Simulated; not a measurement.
Sc IV, configuration [He] 2s2 2p5 3s2 3p6 4f1 (not the ground configuration).

All-electron calculation, Dirac Kohn-Sham, BLYP, spin-unpolarised, spherical densities, point nucleus; open shells are shared between the two j in proportion to 2j + 1. Program: a radial shooting solver on a logarithmic mesh with Libxc functionals.

Energy parts (eV):
| part | energy |
|---|---|
| total | -20317.766 |
| kinetic | 20502.903 |
| electron-nucleus | -47265.873 |
| Hartree | 7435.199 |
| exchange-correlation | -989.995 |

Orbitals (lengths in bohr, moments of r in powers of bohr; <r^-3> diverges for s and p1/2; r(90%) holds 90 % of the orbital's charge):
\begin{tabular}{lrrrrrr}
orbital & occ. & eigenvalue (eV) & <1/r> & r(90%) & <r^-3> & small-component weight \\ \hline
1s1/2 & 2 & -4501.243 & 20.78 & 0.130 & - & 5.65e-03 \\
2s1/2 & 2 & -553.4876 & 4.384 & 0.524 & - & 1.00e-03 \\
2p1/2 & 1.66667 & -474.6446 & 4.319 & 0.491 & - & 9.80e-04 \\
2p3/2 & 3.33333 & -469.7653 & 4.269 & 0.494 & 230.2 & 9.71e-04 \\
3s1/2 & 2 & -103.1373 & 1.413 & 1.49 & - & 2.29e-04 \\
3p1/2 & 2 & -81.1747 & 1.317 & 1.58 & - & 2.05e-04 \\
3p3/2 & 4 & -80.5213 & 1.307 & 1.59 & 31.00 & 2.03e-04 \\
4f5/2 & 0.428571 & -11.6436 & 0.2737 & 6.20 & 0.03566 & 1.61e-05 \\
4f7/2 & 0.571429 & -11.6431 & 0.2737 & 6.20 & 0.03564 & 1.61e-05 \\
\end{tabular}

The highest occupied level is 4f7/2 at -11.643 eV. The density falls to 0.001 e/bohr^3 at r = 4.44 bohr.

Time and hardware: the calculation behind this took 0.07 s (wall time) on one thread (processor not recorded).
